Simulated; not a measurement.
A set of 12 reactions (redistribution), with CCSD(T)/CBS values in kJ/mol:

| reaction | ΔE |
| --- | --- |
| `C=N[SiH2]CF` + `[F][GeH]([Cl])[Br]` → `FC[SiH2]Br` + `C=[N][GeH]([F])[Cl]` | -0.2 |
| `C[N](C)[Sc]([NH2])[N](C)C` + `C[N](C)[Sn][NH2]` → `C[N](C)[Sc]([NH2])[NH2]` + `C[N](C)[Sn][N](C)C` | 5.0 |
| `N[SiH2][SiH2]C=O` + `CNB(F)F` → `CN[SiH2][SiH2]N` + `O=CB(F)F` | 79.2 |
| `N[SiH](Cl)[AlH][OH]` + `C[SiH2]Br` → `N[SiH](Cl)Br` + `C[SiH2][AlH][OH]` | 2.4 |
| `N[SiH](Cl)[AlH][OH]` + `N[SiH2][SiH3]` → `N[SiH2][SiH](N)Cl` + `[OH][AlH][SiH3]` | -5.9 |
| `C[S][Ga]([OH])[F]` + `C=C(F)BCl` → `C[S][Ga]([F])[F]` + `C=C(O)BCl` | -32.3 |
| `C[O][InH][NH2]` + `N[Si](O)([SiH3])Cl` → `[NH2][InH][OH]` + `CO[Si](N)([SiH3])Cl` | -13.4 |
| `O[SiH]([GaH2])CF` + `BC(C)=N` → `C[SiH](O)[GaH2]` + `BC(=N)CF` | -12.0 |
| `C[SiH](C)[SiH2]F` + `B[N]([GeH3])CC` → `CC[N]([GeH3])[SiH](C)C` + `B[SiH2]F` | 107.4 |
| `SB[SiH2][SbH2]` + `BCC[SiH3]` → `[SiH3]C[SiH2][SbH2]` + `BCBS` | -81.1 |
| `F[Si]1([SiH3])CC1` + `FCC=[Se]` → `FC[Si]1(F)CC1` + `[SiH3]C=[Se]` | 2.6 |
| `[OH][GaH][S][SiH3]` + `N[SiH](O)CO` → `O[CH2][GaH][OH]` + `N[SiH](O)S[SiH3]` | 42.3 |

Program: an electronic-structure code. Geometries: PBE0-D4/def2-TZVP. ΔE: electronic, gas phase. CBS: MP2 limit from def2 TZ/QZ plus the TZ coupled-cluster correction, frozen cores. This one scheme is used for every species. DFT in def2-TZVPP. B3LYP here is the variant with VWN-RPA as its local correlation; programs differ in this. def2 core potentials past Kr. For Br, Ga, Ge, In, Sb, Sc, Se, Sn outer-core shells are correlated without core-valence functions, which leaves a few kJ/mol of doubt a bond. Scalar relativity is left out up to krypton. Each species was taken in one conformer, which may not be the lowest.

Q: Give the mean, mean absolute and largest difference (level minus CCSD(T)/CBS, kJ/mol) for: r2SCAN-D4, ωB97X-V, B2PLYP, PBE, r2SCAN, PBE0, B3LYP, MP2/def2-TZVPP, SCS-MP2/def2-TZVPP, CCSD/def2-TZVPP, CCSD(T)/def2-TZVPP, MP2/def2-QZVPP, SCS-MP2/def2-QZVPP, MP2/CBS(def2). (Best estimate.)

A: the program gave:
| level | mean | mean absolute | largest |
| --- | --- | --- | --- |
| r2SCAN-D4 | 3.5 | 4.5 | 12.2 |
| ωB97X-V | 0.9 | 1.6 | 5.0 |
| B2PLYP | 2.2 | 2.5 | 8.0 |
| PBE | 6.9 | 8.1 | 24.2 |
| r2SCAN | 4.0 | 4.9 | 12.1 |
| PBE0 | 4.8 | 5.5 | 16.0 |
| B3LYP | 4.4 | 4.6 | 13.9 |
| MP2/def2-TZVPP | -1.4 | 2.0 | -4.9 |
| SCS-MP2/def2-TZVPP | -1.3 | 2.5 | -4.8 |
| CCSD/def2-TZVPP | -0.1 | 1.6 | -5.6 |
| CCSD(T)/def2-TZVPP | 0.3 | 1.3 | 3.7 |
| MP2/def2-QZVPP | -1.7 | 1.8 | -5.7 |
| SCS-MP2/def2-QZVPP | -1.6 | 2.4 | -5.6 |
| MP2/CBS(def2) | -1.8 | 1.8 | -5.9 |

The largest T1 diagnostic in the set is 0.017, for `C[N](C)[Sn][N](C)C` (customary mark 0.02).

CCSD(T)/CBS is a level of theory with its own doubt, and the functionals carry their triple-zeta basis error, so these figures describe this set and don't rank the functionals.

Wall times of runs on species here (5 to 22 atoms): PBE0-D4/def2-TZVPP single point (47 runs), 0.85 to 24 s each on 2 to 5 threads, plus one NVIDIA H100 GPU for 7 of the runs; r2SCAN-D4/def2-TZVPP single point (47 runs), 1.4 to 20 s each on 2 to 5 threads, plus one NVIDIA H100 GPU for 7 of the runs; CCSD(T)/def2-QZVPP single point (2 runs), 6 to 20 s each on one NVIDIA H100 GPU, with 2 threads; MP2/def2-QZVPP single point (45 runs), 3.6 to 56 s each on 2 to 5 threads, plus one NVIDIA H100 GPU for 7 of the runs; CCSD(T)/def2-TZVPP single point (47 runs), 2.1 s to 24 min each on 2 to 5 threads, plus one NVIDIA H100 GPU for 9 of the runs; PBE0-D4/def2-TZVP vibrational analysis (40 runs), 29 s to 6.3 min each on 2 to 4 threads, plus one NVIDIA H100 GPU for 2 of the runs. They ran on various AMD EPYC, Arm Neoverse and Intel Xeon processors (where recorded). Some hosts and some GPUs were shared with other jobs. The program was a development build.
